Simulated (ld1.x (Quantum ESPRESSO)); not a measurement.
## Cr (Z = 24) ultrasoft: all-electron and pseudo phase curves

| Property | Result |
| --- | --- |
| Element | chromium (Cr) |
| Generator | ld1.x (Quantum ESPRESSO) 7.5 |
| Type | ultrasoft |
| Functional | revPBE |
| Relativity | fully relativistic |
| Frozen core | [Ne] 3s2 |
| Valence charge | 12 |
| Reference configuration | 3p6 3d5 4s0 4p0 (charge +1) |
| Partial waves | 4s (bound, empty): rcut 2.05, rcutus 2.85 bohr; 4s channel at 0.45 Ry: rcut 2.05, rcutus 2.85 bohr; 3p (bound): rcut 1.45, rcutus 1.70 bohr; 4p (bound, empty): rcut 1.45, rcutus 1.70 bohr; 3d (bound): rcut 1.80, rcutus 2.15 bohr; 3d channel at -0.4 Ry: rcut 1.80, rcutus 2.15 bohr |
| Local potential | all-electron potential smoothed inside 1.75 bohr (lloc = -1) |
| Core correction | a·sin(br)/r model core, default radius (core density twice the valence density) |
| Augmentation charge | PSQ, radius 1.15 bohr |

Open shells are filled in proportion to 2j + 1 (rel_dist='average').

The phase is arctan(r·u′/u) with u = r·R(r), unwrapped; energies in Ry, scanned from -6 to 5 Ry. A pole is an energy at which the radial function vanishes at the test radius. The pseudo phase is shifted by a multiple of π to meet the all-electron one at the reference energy, and phase errors are pseudo minus all-electron; the curves can meet again beyond the range given. Levels narrower than the energy grid can be missing from the lists of poles.

```csv
channel,radius (bohr),reference energy (Ry),"poles, all-electron","poles, pseudo",unbroken range about the reference energy with phases within 0.05 rad,phase error 1 Ry above the reference energy (rad)
s,3.09,-0.72,"-5.95, 0.41",0.41,-5.9 to 2.5,-0.000
p1/2,3.09,-0.44,"-3.89, 1.16","-3.89, 1.16",below 3.2,-0.000
p3/2,3.09,-0.44,"-3.83, 1.19","-3.83, 1.19",below 3.2,-0.000
d3/2,3.09,-0.72,"-0.62, 2.57","-0.62, 2.62",below 4.1,+0.000
d5/2,3.09,-0.72,"-0.61, 2.57","-0.61, 2.63",below 4.1,+0.000
```

Phases in the p1/2 channel:

```
E (Ry)  all-electron  pseudo
 -6.00         1.429   1.429
 -5.74         1.425   1.425
 -5.48         1.421   1.421
 -5.22         1.416   1.416
 -4.96         1.411   1.411
 -4.70         1.405   1.405
 -4.44         1.399   1.399
 -4.18         1.389   1.389
 -3.92         1.242   1.242
 -3.66        -1.753  -1.753
 -3.40        -1.766  -1.766
 -3.14        -1.778  -1.778
 -2.88        -1.791  -1.791
 -2.62        -1.806  -1.806
 -2.36        -1.825  -1.825
 -2.10        -1.848  -1.848
 -1.84        -1.878  -1.878
 -1.58        -1.919  -1.919
 -1.32        -1.978  -1.979
 -1.06        -2.074  -2.074
 -0.80        -2.251  -2.251
 -0.54        -2.644  -2.644
 -0.28        -3.453  -3.453
 -0.02        -4.114  -4.115
  0.24        -4.403  -4.403
  0.50        -4.544  -4.545
  0.76        -4.628  -4.629
  1.02        -4.686  -4.687
  1.28        -4.732  -4.733
  1.54        -4.771  -4.772
  1.80        -4.808  -4.809
  2.06        -4.846  -4.849
  2.32        -4.890  -4.895
  2.58        -4.946  -4.954
  2.84        -5.025  -5.041
  3.10        -5.154  -5.191
  3.36        -5.411  -5.513
  3.62        -6.013  -6.270
  3.88        -6.867  -7.062
  4.14        -7.311  -7.405
  4.40        -7.506  -7.560
  4.66        -7.609  -7.647
  4.92        -7.673  -7.702
```

Timing: the calculation behind this took 3.6 s (wall time) on one thread (processor not recorded).
